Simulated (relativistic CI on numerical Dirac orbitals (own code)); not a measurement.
## Calculated levels, Lr XCIII

Calculated at this level of theory: Dirac-Coulomb-Breit CI, orbitals from a KLI potential per configuration, model QED (radiative potential, 1s self-energy scaled to tabulated hydrogen-like ionisation energies), unscaled Slater integrals (own radial code, finite nucleus).

CI space (outside the closed core [Ne]): 3s, 3p, 3d, 4s, 4p, 4d, 4f, 5s, 5p, 5d, 5f, 5g, 6s, 6p, 6d, 7s, 7p. Levels of other configurations are missing.

The lowest level is 3s 2S_1/2, with 100 % of that term; Hund's rules for 3s give 2S with J = 1/2, in agreement.

```tsv
No.	Configuration	Term	J	E (eV)	%	Next component (%)	Lifetime (s)
1	3s	2S	1/2	0.0	100		
2	3p	2P°	1/2	276.3	100		1.13e-11
3	3p	2P°	3/2	2212.7	100		1.88e-14
4	3d	2D	3/2	2493.7	100		2.55e-14
5	3d	2D	5/2	2877.7	100		7.12e-13
6	4s	2S	1/2	7536.7	100		2.55e-15
7	4p	2P°	1/2	7648.5	100		2.16e-15
8	4p	2P°	3/2	8439.4	100		6.78e-15
9	4d	2D	3/2	8545.5	100		2.29e-15
10	4d	2D	5/2	8711.5	100		1.93e-15
11	4f	2F°	5/2	8761.5	100		8.93e-16
12	4f	2F°	7/2	8834.9	100		9.48e-16
13	5s	2S	1/2	10842.7	100		3.34e-15
14	5p	2P°	1/2	10897.9	100		2.80e-15
15	5p	2P°	3/2	11293.5	100		7.74e-15
16	5d	2D	3/2	11345.2	100		2.98e-15
17	5d	2D	5/2	11430.7	100		2.64e-15
18	5f	2F°	5/2	11455.8	100		1.69e-15
19	5f	2F°	7/2	11493.6	100		1.80e-15
20	5g	2G	7/2	11496.9	100		2.99e-15
21	5g	2G	9/2	11519.1	100		3.07e-15
22	6s	2S	1/2	12574.3	100		4.84e-15
23	6p	2P°	1/2	12605.4	100		4.04e-15
24	6p	2P°	3/2	12830.3	100		1.02e-14
25	6d	2D	3/2	12859.4	100		4.27e-15
26	6d	2D	5/2	12908.9	100		3.91e-15
27	7s	2S	1/2	13591.2	100		7.00e-15
28	7p	2P°	1/2	13610.4	100		5.95e-15
29	7p	2P°	3/2	13750.1	100		1.40e-14
```

Energies count from the lowest computed level; ° marks odd parity; lifetimes are radiative, by E1, M1, E2, M2 decay to levels of this space only.

The mean weight of the leading LS term, summed over parents, in these 29 levels is 100 %, and that of the leading jj configuration (from the same eigenvectors) 100 %.

At this charge energies of transitions that change n are usually good to better than 1 %, and those within a shell (Δn = 0) to a few per cent.

The calculation behind this needed 1.3 s (wall time) on one thread (processor not recorded).
